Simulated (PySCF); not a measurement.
From one molecule to another.

First species: C6H6F (charge +1).
Z-matrix (Å and degrees, GFN2-xTB geometry), rows numbered from 1:
```
C 
C   1  1.3538
C   2  1.4941  1  124.34
C   2  1.4072  1  118.28  3  -179.92
C   4  1.4130  2  149.98  1  -179.72
C   5  1.3605  4   60.69  2  -179.75
F   6  1.2688  4  149.06  5  -179.86
H   1  1.0787  2  122.47  3  -179.66
H   1  1.0786  2  120.80  3     0.24
H   3  1.0852  2  110.62  1     2.71
H   3  1.0887  2  110.45  1  -117.66
H   3  1.0882  2  110.48  1   123.23
H   5  1.0699  4  149.48  6  -179.84
```

Second species: C6H6F (charge +1).
SMILES: `F[C@@H]1C=CC=C[CH+]1`

Levels: wB97X-D/def2-SVPD for HOMO energy, LUMO energy, HOMO–LUMO gap, static isotropic polarisability and electronic spatial extent ⟨r²⟩ about the centre of nuclear charge; TDDFT wB97X-D/def2-SVPD for lowest singlet excitation; TDA wB97X-D/def2-SVPD for lowest triplet excitation (Tamm–Dancoff); GFN2-xTB for rotational constant A and rotational constant C. Geometries: GFN2-xTB. All species are isolated and taken at one optimised geometry, non-relativistic unless stated. Electronic properties by PySCF.

Dipoles, sizes and rotational constants follow the conformer. The torsions of the flexible species, by atom-mapped SMILES:
- `[CH2:1]=[C:2]([CH3:3])[c:4]1[cH+:5][c:6]1[F:7]`: C1–C2–C4–C5 180°

Which of the two has the higher S1 energy, and by how much?

The first: 5.27 eV against 3.91 eV, a difference of 1.36 eV.

Which of the two has the higher ⟨r²⟩, and by how much?

The first: 821 bohr² against 645 bohr², a difference of 176 bohr².

Which of the two has the higher HOMO energy, and by how much?

The first: -14.85 eV against -15.50 eV, a difference of 0.65 eV.

Which has the higher LUMO energy?

The first: -5.85 eV against -7.27 eV, a difference of 1.42 eV.

Which has the higher T1 energy?

The first: 3.06 eV against 2.41 eV, a difference of 0.65 eV.

Which has the higher rotational constant A?

The first: 5.613 GHz against 5.275 GHz, a difference of 0.338 GHz.

Which of the two has the higher HOMO–LUMO gap, and by how much?

The first: 9.00 eV against 8.23 eV, a difference of 0.77 eV.

Which of the two has the higher rotational constant C, and by how much?

The second: 1.754 GHz against 1.333 GHz, a difference of 0.421 GHz.

On the first: The 8 singlets span 5.27 to 8.00 eV, and their oscillator strengths add up to 0.52. No computed singlet falls in the visible range (750 to 380 nm, 1.65 to 3.26 eV); S1 lies 2.01 eV above its blue end.

On the second: The polarisability is 9.27 Å³ as a volume (1 au = 0.148185 Å³), or 1.25 au for each of the 50 electrons. In wavenumbers S1 is 31500 cm⁻¹ (1 eV = 8065.54 cm⁻¹).

Of two timed runs behind this (TDDFT wB97X-D/def2-SVPD; inputs of 13 atoms), the shorter took 26 s of wall time and the longer 33 s, on one thread of Arm Neoverse V1. The hosts were shared with other jobs.
